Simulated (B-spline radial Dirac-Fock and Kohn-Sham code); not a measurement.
# Compton profile of Am³⁵⁺

System: the Am³⁵⁺ ion, configuration [Kr] 4d10 4f14.

The computed values come from a radial finite-basis atomic code: the impulse approximation on configuration-average Dirac-Fock orbitals. pz is in atomic units of momentum; subshell profiles are per electron, for a selection of subshells; open shells are spread over both j values by their weights.

| pz | J total | J 3p3/2 | J 3d5/2 | J 4f7/2 |
| --- | --- | --- | --- | --- |
| 3.8 | 2.253 | 0.0357 | 0.0241 | 0.0426 |
| 5.5 | 1.966 | 0.0342 | 0.0240 | 0.0411 |
| 7.9 | 1.469 | 0.0296 | 0.0236 | 0.0341 |
| 11 | 0.9394 | 0.0207 | 0.0218 | 0.0207 |
| 16 | 0.4937 | 0.00812 | 0.0162 | 0.00661 |
| 24 | 0.2169 | 0.00182 | 0.00698 | 0.000883 |
| 34 | 0.09571 | 0.00154 | 0.00186 | 8.31e-05 |
| 49 | 0.03658 | 0.000813 | 0.000251 | 4.06e-06 |
| 70 | 0.01373 | 0.000203 | 2.17e-05 | < 1e-6 |
| 100 | 0.005086 | 3.16e-05 | 1.35e-06 | < 1e-6 |

Task: What is the peak value J(0), and which subshell contributes most to it?

Result: J(0) = 2.498. The 4f7/2 subshell gives the largest part, 14 %.

Mean momentum ⟨p⟩ by subshell (a.u.): 1s1/2 119, 2s1/2 42.1, 2p1/2 54.5, 2p3/2 42.9, 3s1/2 20.8, 3p1/2 24.7, 3p3/2 21.3, 3d3/2 25.6, 3d5/2 24.5, 4s1/2 11.3, 4p1/2 12.7, 4p3/2 11.4, 4d3/2 12.8, 4d5/2 12.4, 4f5/2 13.8, 4f7/2 13.6.
